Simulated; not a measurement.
A made-up structure of C₂H₄BO (charge +1), singlet:

```xyz
8
angstrom
C 0.4023 1.3764 -0.4395
B -0.1534 0.0456 -0.0994
C -0.3438 -1.2665 0.4527
O -1.0287 -2.2936 0.5180
H 0.6697 1.9243 0.4764
H 1.3645 1.2101 -0.9570
H -0.2435 1.9840 -1.0756
H 0.3816 -0.7934 1.0639
```

It is relaxed with PBE-D4/def2-SVP and then PBE0-D4/def2-TZVP. Atoms count as bonded within 1.22 times the sum of their covalent radii (H–H: 0.88 Å). The end point is not checked to be a true minimum.

Problem. Does its bonding change? (Judge from chemistry; the calculation decides.)

Solution. The calculation gives: Yes. Formed: B2–O4; broken: none.

Where it ends: The first stage lowers the energy by 2.11 eV in 21 steps. It ends as C₂H₄BO ([CH3][B]1[CH][O]1), total charge +1:
C1  (0.299, 1.381, -0.537)
B2  (0.059, 0.035, 0.082)
C3  (0.118, -1.237, 0.852)
O4  (-0.891, -1.058, 0.098)
H5  (0.395, 2.131, 0.258)
H6  (1.267, 1.375, -1.054)
H7  (-0.488, 1.679, -1.230)
H8  (0.291, -2.119, 1.471)
(Å)

Labels in which every atom is bracketed show which atoms are joined, not bond orders.

For scale, one of the runs: PBE0-D4/def2-TZVP relaxation, 148 basis functions, launched by `dft run in.yaml --threads 2 --pin off --events-out ev --progress --plain --max-ram 4352MiB`. Hardware: 2 CPU threads of an Arm Neoverse V1, shared host. Wall time about 19 s.
